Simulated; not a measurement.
Reactions of C2H4INSi (`I[SiH2]C1=NC1`).

Program: an electronic-structure code. Geometries: PBE0-D4/def2-TZVP. ΔE: electronic, gas phase. CBS: MP2 limit from def2 TZ/QZ plus the TZ coupled-cluster correction, frozen cores. This one scheme is used for every species, atoms too. Functionals use def2-TZVPP. B3LYP here is the variant with VWN-RPA as its local correlation; programs differ in this. No spin–orbit coupling; open shells (•) take unrestricted orbitals. Spin–orbit coupling would lower the free atoms: a little for C, Si; strongly for I. Elements past krypton have def2 core potentials. For I, Se outer-core shells are correlated without core-valence functions, so the limit isn't a true one: a few kJ/mol of doubt a bond, and 10 to 20 or more in all where bonds break to atoms. Scalar relativity is left out up to krypton. Each species was taken in one conformer, which may not be the lowest.

| reaction | ωB97M-V (kJ/mol) | PBE-D4 (kJ/mol) | B3LYP-D4 (kJ/mol) | r2SCAN-D4 (kJ/mol) | CCSD(T)/CBS(def2) (kJ/mol) |
| --- | --- | --- | --- | --- | --- |
| `I[SiH2]C1=NC1` + H–F → `F[SiH2]I` + `C1=NC1` | -118 | -103 | -115 | -117 | -111 |
| `I[SiH2]C1=NC1` + HCl → `Cl[SiH2]I` + `C1=NC1` | -79 | -72 | -74 | -77 | -75 |
| `I[SiH2]C1=NC1` + SiH₄ → `[SiH3]C1=NC1` + `[SiH3]I` | 1 | 3 | 3 | 2 | 2 |
| `I[SiH2]C1=NC1` → 2 C• + 4 H• + I• + N• + Si• | 3221 | 3324 | 3213 | 3222 | 3218 |
| `I[SiH2]C1=NC1` → `I[SiH]1C=CN1` | -152 | -146 | -146 | -153 | -151 |
| `I[SiH2]C1=NC1` + H₂S → `[SiH3]I` + `SC1=NC1` | 35 | 24 | 31 | 27 | 40 |
| `I[SiH2]C1=NC1` + H₂O → `O[SiH2]C1=NC1` + HI | -13 | 0 | -13 | -10 | -3 |
| `I[SiH2]C1=NC1` + H₂Se → `[SeH]C1=NC1` + `[SiH3]I` | 37 | 27 | 33 | 30 | 39 |
| `I[SiH2]C1=NC1` + CH₃SH → `CS[SiH2]I` + `C1=NC1` | -49 | -50 | -47 | -50 | -49 |
| `I[SiH2]C1=NC1` + NH₃ → `N[SiH2]I` + `C1=NC1` | -45 | -36 | -41 | -42 | -40 |

Largest T1 diagnostic: 0.013, for `SC1=NC1`.

Wall-clock times of runs on species here (2 to 10 atoms): PBE-D4/def2-TZVPP single point (21 runs), 0.2 to 3 s each; B3LYP-D4/def2-TZVPP single point (21 runs), 0.25 to 6 s each; r2SCAN-D4/def2-TZVPP single point (21 runs), 0.45 to 6 s each; wB97M-V/def2-TZVPP single point (21 runs), 0.55 to 14 s each; CCSD(T)/def2-TZVPP single point (21 runs), 0.25 s to 4 min each; PBE0-D4/def2-TZVP vibrational analysis (18 runs), 0.8 s to 2.2 min each. They ran on 2 to 4 threads of various AMD EPYC, Arm Neoverse and Intel Xeon processors (where recorded). Some hosts were shared, and the program was a development build.
